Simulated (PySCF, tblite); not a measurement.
Compound: C9H13F.
Structure used (GFN2-xTB), in Å, numbered top down from 1:
```
atom  x, y, z in Å
C1     3.203   -0.265   -0.785
C2     1.997   -0.673   -0.435
F3     1.726   -2.001   -0.482
C4     0.853    0.175    0.018
C5     0.253   -0.296    1.366
C6    -1.237   -0.451    1.048
C7    -1.825    0.941    0.783
C8    -1.264    1.303   -0.608
C9    -0.364    0.107   -0.933
C10   -1.183   -1.046   -0.357
H11    3.462    0.776   -0.761
H12    3.959   -0.961   -1.103
H13    1.225    1.200    0.083
H14    0.678   -1.256    1.662
H15    0.438    0.419    2.167
H16   -1.782   -1.023    1.797
H17   -1.523    1.656    1.548
H18   -2.915    0.903    0.773
H19   -2.064    1.382   -1.345
H20   -0.716    2.244   -0.608
H21   -0.087    0.033   -1.984
H22   -0.676   -2.007   -0.399
H23   -2.164   -1.134   -0.822
```

Computed with PBE0/pcSseg-1 in PySCF (dipole) on a GFN2-xTB geometry, gas phase.

Take the most abundant isotopes and a rigid rotor. The values belong to one conformer with, in the numbering `[CH2:1]=[C:2]([F:3])[C@@H:4]1[CH2:5][C@H:6]2[CH2:7][CH2:8][C@@H:9]1[CH2:10]2`, C1–C2–C4–C5 -127°.

Q: Give the principal moments of inertia and the rotational constants in cm⁻¹.

A: Ia = 182.21, Ib = 507.98, Ic = 540.82 u·Å²; 505379 MHz·u·Å²/I gives 2774, 994.9 and 934.5 MHz, that is A = 0.09252, B = 0.03319, C = 0.03117 cm⁻¹.

Q: What kind of rotor is it?

A: A near-prolate asymmetric top; Ray's κ = -0.934.

Q: What does the inertial defect say?

A: Not planar: Δ = Ic − Ia − Ib = -149.38 u·Å². For a rigid frame Δ = −2 Σ m c², so Σ m c² = 74.69 u·Å² lies off the ab plane: 20.42 from hydrogen and 54.27 from heavier atoms. The atom farthest from that plane is 2.26 Å away.

Q: Give the other two planar moments, Paa and Pbb, and the rms extents of the mass along the axes.

A: Paa = Σ m a² = (Ib + Ic − Ia)/2 = 433.29 and Pbb = Σ m b² = (Ia + Ic − Ib)/2 = 107.52 u·Å². With the mass M = 140.10 u, the rms extents √(P/M) along a, b and c are 1.76, 0.88, 0.73 Å.

Q: Which lines would a microwave search look for?

A: The dipole components are |μa| = 1.00 D, |μb| = 0.99 D, |μc| = 0.48 D. Intensities carry the squares of the components, which stand as 1.00 : 0.98 : 0.23 (a : b : c). Some lines, for components of 0.1 D or more:

```json
{"type": "c", "branch": "Q", "J(Ka,Kc)": "2(1,2) ← 2(0,2)", "MHz": "1720", "lower level (cm⁻¹)": "0.193"}
{"type": "c", "branch": "Q", "J(Ka,Kc)": "1(1,1) ← 1(0,1)", "MHz": "1779", "lower level (cm⁻¹)": "0.064"}
{"type": "b", "branch": "Q", "J(Ka,Kc)": "1(1,0) ← 1(0,1)", "MHz": "1839", "lower level (cm⁻¹)": "0.064"}
{"type": "b", "branch": "Q", "J(Ka,Kc)": "2(1,1) ← 2(0,2)", "MHz": "1901", "lower level (cm⁻¹)": "0.193"}
{"type": "a", "branch": "R", "J(Ka,Kc)": "1(0,1) ← 0(0,0)", "MHz": "1929", "lower level (cm⁻¹)": "0.000"}
{"type": "b", "branch": "R", "J(Ka,Kc)": "2(0,2) ← 1(1,1)", "MHz": "2078", "lower level (cm⁻¹)": "0.124"}
{"type": "b", "branch": "R", "J(Ka,Kc)": "1(1,1) ← 0(0,0)", "MHz": "3708", "lower level (cm⁻¹)": "0.000"}
{"type": "c", "branch": "R", "J(Ka,Kc)": "1(1,0) ← 0(0,0)", "MHz": "3768", "lower level (cm⁻¹)": "0.000"}
{"type": "a", "branch": "R", "J(Ka,Kc)": "2(1,2) ← 1(1,1)", "MHz": "3798", "lower level (cm⁻¹)": "0.124"}
{"type": "a", "branch": "R", "J(Ka,Kc)": "2(0,2) ← 1(0,1)", "MHz": "3857", "lower level (cm⁻¹)": "0.064"}
{"type": "a", "branch": "R", "J(Ka,Kc)": "2(1,1) ← 1(1,0)", "MHz": "3919", "lower level (cm⁻¹)": "0.126"}
{"type": "c", "branch": "Q", "J(Ka,Kc)": "2(2,1) ← 2(1,1)", "MHz": "5336", "lower level (cm⁻¹)": "0.256"}
{"type": "b", "branch": "Q", "J(Ka,Kc)": "2(2,0) ← 2(1,1)", "MHz": "5338", "lower level (cm⁻¹)": "0.256"}
{"type": "b", "branch": "Q", "J(Ka,Kc)": "2(2,1) ← 2(1,2)", "MHz": "5517", "lower level (cm⁻¹)": "0.250"}
{"type": "b", "branch": "R", "J(Ka,Kc)": "2(1,2) ← 1(0,1)", "MHz": "5577", "lower level (cm⁻¹)": "0.064"}
{"type": "c", "branch": "R", "J(Ka,Kc)": "2(1,1) ← 1(0,1)", "MHz": "5758", "lower level (cm⁻¹)": "0.064"}
{"type": "b", "branch": "R", "J(Ka,Kc)": "2(2,1) ← 1(1,0)", "MHz": "9255", "lower level (cm⁻¹)": "0.126"}
{"type": "c", "branch": "R", "J(Ka,Kc)": "2(2,0) ← 1(1,0)", "MHz": "9257", "lower level (cm⁻¹)": "0.126"}
{"type": "c", "branch": "R", "J(Ka,Kc)": "2(2,1) ← 1(1,1)", "MHz": "9316", "lower level (cm⁻¹)": "0.124"}
{"type": "b", "branch": "R", "J(Ka,Kc)": "2(2,0) ← 1(1,1)", "MHz": "9317", "lower level (cm⁻¹)": "0.124"}
```

Q: Estimate the classical rotational partition function at 25 K, 50 K and 200 K.

A: Point group C1, symmetry number σ = 1; q = (√π/σ)·√((kT/h)³/(ABC)), k/h = 20836.6 MHz/K: 13100 at 25 K, 37100 at 50 K, 297000 at 200 K.

Its GFN2-xTB frequencies are all real (lowest 38 cm⁻¹). Constants of a rigid frame at the computed geometry: no zero-point averaging, no centrifugal distortion.

Wall times with 23 atoms in the input: PBE0/pcSseg-1 NMR shielding in PySCF, 65 s, on one thread of Arm Neoverse V1. The hosts were shared with other jobs.
